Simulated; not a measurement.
Isolated molecules relaxed with PBE0-D4/def2-TZVP; ΔE leaves out vibrations. CCSD(T)/CBS adds triple-zeta CCSD(T) − MP2 to the extrapolated MP2 energy (def2 sets, frozen cores). This one scheme is used for every species. Functionals use def2-TZVPP. B3LYP here is the variant with VWN-RPA as its local correlation; programs differ in this. HSE06 is defined as in plane-wave codes. def2 core potentials past Kr. For In outer-core shells are correlated without core-valence functions, which leaves a few kJ/mol of doubt a bond. One conformer a species, not always the lowest.

`[CH3][In]([NH2])[NH2]` + `O[SiH](Cl)Cl` → `CO[SiH](Cl)Cl` + `[NH2][InH][NH2]`  (substitution at a C–In bond)

`[CH3][In]([NH2])[NH2]`:

Z-matrix (Å, degrees):
```
C
In 1 2.139
H 1 1.090 2 110.3
H 1 1.090 2 110.3 3 -120.7
H 1 1.091 2 109.9 3 119.7
N 2 2.025 1 123.5 3 146.0
N 2 2.025 1 123.5 3 -23.9
H 6 1.008 2 119.5 1 24.8
H 6 1.009 2 119.5 1 164.1
H 7 1.008 2 119.5 1 -24.8
H 7 1.009 2 119.5 1 -164.2
```

`O[SiH](Cl)Cl`:

```xyz
6

O    -0.398    0.519   -1.170
Si   -0.072    0.085    0.358
Cl    1.929    0.204    0.748
Cl   -0.652   -1.838    0.719
H    -0.002    0.029   -1.893
H    -0.806    1.001    1.238
```

`CO[SiH](Cl)Cl`:

Cartesian coordinates in Å:
```
C -0.158 -1.389 0.128
O 0.044 -0.302 -0.755
Si 0.167 1.256 -0.354
Cl -1.525 1.896 0.598
Cl 1.736 1.556 0.921
H -1.093 -1.271 0.684
H -0.212 -2.297 -0.471
H 0.672 -1.475 0.835
H 0.369 2.026 -1.586
```

`[NH2][InH][NH2]`:

Cartesian coordinates in Å:
```
N -0.160 1.263 1.151
In -0.719 -0.261 -0.047
N 0.819 -1.024 -1.107
H 0.709 1.742 0.968
H -0.849 1.926 1.471
H -2.317 -0.841 -0.153
H 0.755 -1.960 -1.477
H 1.764 -0.844 -0.805
```

```
           level  ΔE (kcal/mol)  difference from CCSD(T)/CBS
       r2SCAN-D4           17.1                         -1.8
        B3LYP-D4           15.7                         -3.2
      r2SCAN0-D4           17.1                         -1.8
    CAM-B3LYP-D4           15.1                         -3.8
         ωB97M-V           16.8                         -2.1
          r2SCAN           17.2                         -1.7
           B3LYP           16.5                         -2.4
         r2SCANh           17.2                         -1.7
         r2SCAN0           17.2                         -1.7
           HSE06           17.4                         -1.5
       CAM-B3LYP           15.5                         -3.4
   CCSD/def2-SVP           12.7                         -6.2
CCSD(T)/def2-SVP           12.8                         -6.1
   HF/def2-QZVPP           13.5                         -5.4
   MP2/CBS(def2)           21.2                          2.3
  CCSD/CBS(def2)           18.5                         -0.4
     CCSD(T)/CBS           18.9                            0
```

Largest T1 diagnostic among the species: 0.015.

At CCSD(T), def2-SVP lies −6.1 kcal/mol from the extrapolated value and def2-TZVPP −0.9 kcal/mol. The D4 term adds −0.8 kcal/mol with B3LYP and −0.4 kcal/mol with PBE0; it sums over pairs of atoms, weighted by their polarisabilities, and B3LYP, whose exchange is more repulsive, gets the larger term. In def2-TZVPP, CCSD(T) changes the Hartree–Fock value by +4.5 kcal/mol (the triples alone add +0.4 kcal/mol) and MP2 changes it by +6.8 kcal/mol.

CCSD(T)/CBS has its own doubt, a few kJ/mol and more with outer-core shells, so smaller differences from it don't rank the levels.

Wall times of runs on species here (6 to 11 atoms): CCSD(T)/def2-SVP single point (4 runs), 1.8 to 11 s each on 2 to 4 threads; CAM-B3LYP-D4/def2-TZVPP single point (4 runs), 1.6 to 10 s each on 2 to 4 threads; r2SCAN-D4/def2-TZVPP single point (4 runs), 2.1 to 9.5 s each on 2 to 4 threads; wB97M-V/def2-TZVPP single point (4 runs), 4.4 to 18 s each on 2 to 4 threads; CCSD(T)/def2-TZVPP single point (4 runs), 46 s to 11 min each on 2 to 4 threads, plus one NVIDIA H100 GPU for one of the runs; PBE0-D4/def2-TZVP vibrational analysis (3 runs), 51 s to 3.9 min each on 2 to 4 threads. The processor was Arm Neoverse V1 (where recorded). Some hosts and some GPUs were shared, so the times are rough. The program was a development build.
